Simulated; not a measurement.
```xyz
10

P     1.154   -1.838   -0.210
Si    0.110    0.024   -0.909
C    -0.616    1.081    0.477
Cl   -1.852    0.165    1.381
H     0.123   -2.162    0.713
H     1.926   -1.139    0.757
H    -0.989   -0.362   -1.831
H     1.097    0.863   -1.646
H     0.148    1.394    1.190
H    -1.100    1.974    0.078
```

Total charge 0; spin multiplicity 1.

Task: List the CAM-B3LYP/def2-TZVPP orbital energies in eV (the Gaussian-basis code of the program). (An estimate is asked.)

Result: the program gave: Occupied: -2764.42, -2098.70, -1801.27, -280.24, -259.16, -198.28, -198.03, -198.03, -180.02, -145.85, -130.00, -129.97, -129.89, -101.18, -101.16, -101.16, -25.61, -20.73, -19.73, -16.13, -14.42, -13.58, -12.57, -12.27, -11.16, -10.59, -10.01, -9.64, -8.94. Lowest empty: 1.12, 1.46, 1.51, 1.66, 2.06, 2.75, 2.90, 3.10.
